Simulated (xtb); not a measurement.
xtb was given this input:
```
$ xtb mol.xyz --gfn 2 --uhf 1 --ohess --json

# file mol.xyz
9

F      2.52928212    -0.24393411    -0.30729578
C      1.23940728    -0.40507442    -0.22407840
C      0.36208998    -1.38200037    -0.39072110
C     -0.87156126    -0.57972548    -0.06496246
F     -1.55611753    -0.92649574     1.02729554
F     -1.75660355    -0.39268928    -1.04659990
C      0.15556950     0.60732401     0.14128194
F     -0.00441458     1.63687873    -0.70162866
F      0.19751655     1.09922457     1.38721548
```

Q: What zero-point energy does GFN2-xTB (xtb) give?

A: 20.8 kcal/mol

Q: What is the computed harmonic frequencies (imaginary ones negative) (GFN2-xTB)?

A: 89, 169, 201, 245, 268, 353, 392, 460, 476, 567, 591, 663, 737, 821, 958, 1093, 1115, 1149, 1174, 1271, 1762 cm⁻¹
